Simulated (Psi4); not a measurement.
C$_{4}$F$_{5}$, charge +1, singlet, geometry from GFN2-xTB (a state made from the parent by changing its charge); Psi4 with M06-2X/3-21G.

Input for Psi4:
```
memory 2 GB

molecule {
1 1
  F     2.74319844    0.80424423    0.24597175
  C     1.89924300   -0.14719018    0.45865476
  F     2.36405156   -1.08724520    1.20896925
  C     0.64006218   -0.09860538    0.05832470
  C    -0.52668321   -0.19666362   -0.59364375
  F    -0.63406909   -0.77543006   -1.77271807
  C    -1.74391453    0.32039394   -0.05729816
  F    -2.85123199    0.23536623   -0.66027478
  F    -1.80108722    0.90444162    1.06736016
}

set basis 3-21g

energy('m06-2x')
print_variables()
```

What the program printed (banner, timings and long lists left out):

```
   => Loading Basis Set <=

    Name: 3-21G
    Role: ORBITAL
    Keyword: BASIS

         ---------------------------------------------------------
                                   SCF
               by Justin Turney, Rob Parrish, Andy Simmonett
                          and Daniel G. A. Smith
                              RKS Reference
         ---------------------------------------------------------

  ==> Geometry <==

    Molecular point group: c1
    Full point group: C1

    Geometry (in Angstrom), charge = 1, multiplicity = 1:

       Center              X                  Y                   Z               Mass
    ------------   -----------------  -----------------  -----------------  -----------------
         F            2.744449225677     0.803676039154     0.245348177567    18.998403162730
         C            1.900493785677    -0.147758370846     0.458031187567    12.000000000000
         F            2.365302345677    -1.087813390846     1.208345677567    18.998403162730
         C            0.641312965677    -0.099173570846     0.057701127567    12.000000000000
         C           -0.525432424323    -0.197231810846    -0.594267322433    12.000000000000
         F           -0.632818304323    -0.775998250846    -1.773341642433    18.998403162730
         C           -1.742663744323     0.319825749154    -0.057921732433    12.000000000000
         F           -2.849981204323     0.234798039154    -0.660898352433    18.998403162730
         F           -1.799836434323     0.903873429154     1.066736587567    18.998403162730

  Running in c1 symmetry.

  Rotational constants: A =      0.10346  B =      0.02666  C =      0.02385 [cm^-1]
  Rotational constants: A =   3101.52246  B =    799.25222  C =    714.88291 [MHz]
  Nuclear repulsion =  437.490478140568086

  Charge       = 1
  Multiplicity = 1
  Electrons    = 68
  Nalpha       = 34
  Nbeta        = 34

  ==> Algorithm <==

  SCF Algorithm Type is DF.
  DIIS enabled.
  MOM disabled.
  Fractional occupation disabled.
  Guess Type is SAD.
  Energy threshold   = 1.00e-06
  Density threshold  = 1.00e-06
  Integral threshold = 1.00e-12

  ==> Primary Basis <==

  Basis Set: 3-21G
    Blend: 3-21G
    Number of shells: 45
    Number of basis functions: 81
    Number of Cartesian functions: 81
    Spherical Harmonics?: false
    Max angular momentum: 1

  ==> DFT Potential <==

   => LibXC <=

    Version 7.1.2
    S. Lehtola, C. Steigemann, M. J. T. Oliveira, and M. A. L. Marques,  SoftwareX 7, 1–5 (2018) (10.1016/j.softx.2017.11.002)

   => Composite Functional: M06-2X <=

    Hybrid M06-2X Meta-GGA XC Functional  (10.1007/s00214-007-0310-x)
    Y. Zhao and D. G. Truhlar,  Theor. Chem. Acc., 120, 215, 2008

    Deriv               =              1
    GGA                 =           TRUE
    Meta                =           TRUE

    Exchange Hybrid     =           TRUE
    MP2 Hybrid          =          FALSE

   => Exchange Functionals <=

    1.0000   XC_HYB_MGGA_X_M06_2X

   => Exact (HF) Exchange <=

    0.5400               HF

   => Correlation Functionals <=

    1.0000   XC_MGGA_C_M06_2X

   => LibXC Density Thresholds  <==

    XC_MGGA_C_M06_2X:  1.00E-12
    XC_HYB_MGGA_X_M06_2X:  1.00E-15

   => Molecular Quadrature <=

    Radial Scheme          =       TREUTLER
    Pruning Scheme         =           NONE
    Nuclear Scheme         =       TREUTLER

    Blocking Scheme        =         OCTREE
    BS radius alpha        =              1
    Pruning alpha          =              1
    Radial Points          =             75
    Spherical Points       =            302
    Total Points           =         190023
    Total Blocks           =           1462
    Max Points             =            256
    Max Functions          =             67
    Weights Tolerance      =       1.00E-15

   => Loading Basis Set <=

    Name: (3-21G AUX)
    Role: JKFIT
    Keyword: DF_BASIS_SCF

  ==> Integral Setup <==

[...]

    J tasked:                   Yes
    K tasked:                   Yes
    wK tasked:                   No
    Algorithm:                 Core
    Schwarz Cutoff:           1E-12
    Mask sparsity (%):      16.1561
    Fitting Condition:        1E-10

   => Auxiliary Basis Set <=

  Basis Set: (3-21G AUX)
    Blend: DEF2-UNIVERSAL-JKFIT
    Number of shells: 225
    Number of basis functions: 821
    Number of Cartesian functions: 821
    Spherical Harmonics?: false
    Max angular momentum: 4

  Minimum eigenvalue in the overlap matrix is 2.6685437021E-03.
  Reciprocal condition number of the overlap matrix is 7.1224846775E-04.
    Using symmetric orthogonalization.

  ==> Pre-Iterations <==

  SCF Guess: Superposition of Atomic Densities via on-the-fly atomic UHF (no occupation information).

   -------------------------
    Irrep   Nso     Nmo
   -------------------------
     A         81      81
   -------------------------
    Total      81      81
   -------------------------

  ==> Iterations <==

                           Total Energy        Delta E     RMS |[F,P]|

   @DF-RKS iter SAD:  -647.51785734908788   -6.47518e+02   0.00000e+00
   @DF-RKS iter   1:  -647.18002104290622    3.37836e-01   7.14420e-03 DIIS/ADIIS
   @DF-RKS iter   2:  -647.08104646539948    9.89746e-02   9.12856e-03 DIIS/ADIIS
   @DF-RKS iter   3:  -647.35824402415415   -2.77198e-01   9.23373e-04 DIIS/ADIIS
   @DF-RKS iter   4:  -647.35997396622554   -1.72994e-03   6.79343e-04 DIIS/ADIIS
   @DF-RKS iter   5:  -647.36103821793301   -1.06425e-03   9.69993e-05 DIIS
   @DF-RKS iter   6:  -647.36106436008447   -2.61422e-05   6.22603e-05 DIIS
   @DF-RKS iter   7:  -647.36107566128646   -1.13012e-05   9.40668e-06 DIIS
   @DF-RKS iter   8:  -647.36107600965113   -3.48365e-07   4.03071e-06 DIIS
   @DF-RKS iter   9:  -647.36107605363907   -4.39879e-08   1.62825e-06 DIIS
   @DF-RKS iter  10:  -647.36107606119731   -7.55824e-09   4.41252e-07 DIIS
  Energy and wave function converged.

  ==> Post-Iterations <==

   Electrons on quadrature grid:
      Ntotal   =   67.9999979703 ; deviation = -2.030e-06

    Orbital Energies [Eh]
    ---------------------

    Doubly Occupied:

[...]
      34A     -0.577188

    Virtual:

[...]
    Final Occupation by Irrep:
              A
    DOCC [    34 ]
    NA   [    34 ]
    NB   [    34 ]

  @DF-RKS Final Energy:  -647.36107606119731

   => Energetics <=

    Nuclear Repulsion Energy =            437.4904781405680865
    One-Electron Energy =               -1747.3729197329328144
    Two-Electron Energy =                 697.5496984187293492
    DFT Exchange-Correlation Energy =     -35.0283328875618736
    Empirical Dispersion Energy =           0.0000000000000000
    VV10 Nonlocal Energy =                  0.0000000000000000
    Total Energy =                       -647.3610760611973092

Computation Completed

Properties will be evaluated at   0.000000,   0.000000,   0.000000 [a0]

Properties computed using the SCF density matrix

 Multipole Moments:

 ------------------------------------------------------------------------------------
     Multipole            Electronic (a.u.)      Nuclear  (a.u.)        Total (a.u.)
 ------------------------------------------------------------------------------------

 L = 1.  Multiply by 2.5417464519 to convert [e a0] to [Debye]
 Dipole X            :         -1.0770716            0.1630912           -0.9139803
 Dipole Y            :          0.3447413           -0.0740871            0.2706541
 Dipole Z            :          0.2530704           -0.0813081            0.1717623
 Magnitude           :                                                    0.9685639

 ------------------------------------------------------------------------------------

  Variable Map:
  ----------------------------------------------------------------------------
[...]
  Array Variable Map:
  ----------------------------------------------------------------------------
[...]
[...]
```
